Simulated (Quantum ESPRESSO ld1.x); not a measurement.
The numbers below are computed, except where a source is named.
The francium ion Fr60+, 27 electrons, occupied as [Ar] 3d9.

Code: ld1.x of Quantum ESPRESSO 7.5. Model: Dirac Kohn-Sham, revPBE, spin-unpolarised, spherical densities, point nucleus; open shells fill j = l - 1/2 first.

Energy parts (eV):
total: -575971
kinetic: 700153
electron-nucleus: -1356142
Hartree: 87903
exchange-correlation: -7885

Orbitals (lengths in bohr, moments of r in powers of bohr):
| orbital | occ. | eigenvalue (eV) | <r^4> |
|---|---|---|---|
| 1s1/2 | 2 | -105031.482 | 2.615e-07 |
| 2s1/2 | 2 | -22220.052 | 0.00003600 |
| 2p1/2 | 2 | -21544.651 | 0.00002089 |
| 2p3/2 | 4 | -18614.210 | 0.00003613 |
| 3s1/2 | 2 | -8041.073 | 0.001162 |
| 3p1/2 | 2 | -7749.318 | 0.0009825 |
| 3p3/2 | 4 | -7043.490 | 0.001424 |
| 3d3/2 | 4 | -6597.731 | 0.0008784 |
| 3d5/2 | 5 | -6446.978 | 0.0009783 |

The highest occupied level is 3d5/2 at -6447.0 eV. Summed over all electrons, <r^2> = 0.4721 bohr^2, which gives a Langevin (diamagnetic) susceptibility term of -0.374 x 10^-6 cm^3/mol. The density falls to 0.001 e/bohr^3 at r = 0.54 bohr.

Time and hardware: the run behind this took 1.4 s (wall time) on one thread (processor not recorded).
